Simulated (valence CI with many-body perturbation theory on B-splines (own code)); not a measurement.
## Energy levels of Lv XXXV

Calculated by relativistic CI+MBPT: four valence electrons over a frozen Dirac-Fock core [Xe] 4f14 5d10, radial functions for each j: 8 s, 8 p, 9 d, 9 f, 6 g, 3 h, 2 i, with the one-electron correlation potential Σ1 (screened to all orders), the two-electron term Σ2, the three-electron term Σ3, Breit, model QED; selected single and double excitations, second order for the rest (own B-spline code, finite nucleus).

The last digits are not significant, and no measured levels were compared; by estimate large intervals hold to a few tenths of a per cent, small ones and those within an open d or f shell to about a per cent. Core correlation moves these levels by up to 15000 cm⁻¹, and in measured spectra 5 to 20 % of such shifts remained as error; rates that hang on mixing are uncertain with them. The start configuration was taken from a lighter ion of the sequence.

Levels 46 to 63 of 63, with energies above the lowest level, (5f5/2^4) J=4. "Leading %" is the weight of the configuration and term that name the level; weights of strongly mixed levels are sums over their largest components and can fall short. In the jj column 3d3/2^4 stands for four electrons in 3d with j = 3/2. Lifetimes count E1, E2, E3, M1 and M2 decay at the calculated energies, and are blank where another channel may lead or the interval is too uncertain; long ones can be off by a factor of two.

```
No.  Configuration  Term   J  E (cm⁻¹)  Leading %  Lifetime      g               Leading jj
 46            5f⁴    ³I   7    207290         38    147 μs  1.041   5f5/2^2 5f7/2^2 (96 %)
 47            5f⁴    ¹I   6    209700         31    130 μs  1.069   5f5/2^2 5f7/2^2 (91 %)
 48            5f⁴    ¹N  10    216680         54   11.9 ms  1.042   5f5/2^2 5f7/2^2 (97 %)
 49            5f⁴    ³H   4    216860         39   61.5 μs  1.098   5f5/2^2 5f7/2^2 (98 %)
 50            5f⁴    ³I   5    220390         31   73.4 μs  1.052   5f5/2^2 5f7/2^2 (83 %)
 51            5f⁴    ³K   6    220680         39   91.0 μs  1.074   5f5/2^2 5f7/2^2 (94 %)
 52            5f⁴    ⁵D   2    224820         45   52.9 μs  1.209   5f5/2^2 5f7/2^2 (91 %)
 53            5f⁴    ³H   5    225570         43    123 μs  1.094   5f5/2^2 5f7/2^2 (90 %)
 54            5f⁴    ⁵D   3    227840         37   89.5 μs  1.193   5f5/2^2 5f7/2^2 (90 %)
 55            5f⁴    ³G   4    227900         52   54.0 μs  1.001   5f5/2^2 5f7/2^2 (95 %)
 56            5f⁴    ³G   3    228290         48    106 μs  0.953   5f5/2^2 5f7/2^2 (91 %)
 57          5f³6s   ⁵I°   6    232030         69   36.2 μs  1.069  5f5/2^2 5f7/2 6s (96 %)
 58          5f³6s   ⁵I°   5    233380         60   14.3 μs  0.940  5f5/2^2 5f7/2 6s (94 %)
 59            5f⁴    ⁵D   0    233410         55   31.1 μs          5f5/2^2 5f7/2^2 (94 %)
 60            5f⁴    ¹L   8    233740         52    409 μs  1.050   5f5/2^2 5f7/2^2 (98 %)
 61            5f⁴    ³K   7    237420         57    154 μs  1.065   5f5/2^2 5f7/2^2 (98 %)
 62            5f⁴    ³G   3    246880         31   60.3 μs  1.041   5f5/2^2 5f7/2^2 (91 %)
 63          5f³6s   ³G°   4    246890         33   5.08 μs  0.955  5f5/2^2 5f7/2 6s (96 %)
```

Where two levels of one J and parity lie close, their mixing, g and order are uncertain.

Run time: the calculation behind this took 5.3 min (wall time) on one thread of Intel Xeon 6975P-C (Granite Rapids). The host was shared with other jobs, which can slow a run.
